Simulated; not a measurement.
Consider the ligand exchange at a Zn–C bond: `B[CH2][Zn][CH3]` + `F[Si](F)(F)S` → `[CH3][Zn][S][Si](F)(F)F` + `BC`.

Program: an electronic-structure code. Geometries: PBE0-D4/def2-TZVP. ΔE: electronic, gas phase. CCSD(T)/CBS adds triple-zeta CCSD(T) − MP2 to the extrapolated MP2 energy (def2 sets, frozen cores). This one scheme is used for every species. Scalar relativity is left out up to krypton. One conformer a species, not always the lowest.

| species | CCSD/def2-TZVPP energy (Eh) |
| --- | --- |
| `B[CH2][Zn][CH3]` | -1883.28391 |
| `F[Si](F)(F)S` | -986.83024 |
| `[CH3][Zn][S][Si](F)(F)F` | -2804.36100 |
| `BC` | -65.78753 |

Problem. Work out ΔE.

Solution. ΔE = (-2804.36100) + (-65.78753) − (-1883.28391) − (-986.83024) = -0.03438 Eh = -90.3 kJ/mol. CCSD(T)/CBS gives -93.7 kJ/mol.

Largest T1 diagnostic among the species: 0.013.

From PBE to PBE0 (25 % exact exchange), in def2-TZVPP and without D4, ΔE moves by −8.1 kJ/mol. In def2-TZVPP, CCSD(T) changes the Hartree–Fock value by +33.6 kJ/mol (the triples alone add +4.3 kJ/mol) and MP2 changes it by +33.4 kJ/mol.

Wall times of runs on species here: PBE0-D4/def2-TZVP vibrational analysis (3 runs), 38 s to 1.7 min each. They ran on 2 threads of AMD EPYC 7R13 (where recorded), plus one NVIDIA H100 GPU for one of the runs. Some shared hosts and GPUs; development build.
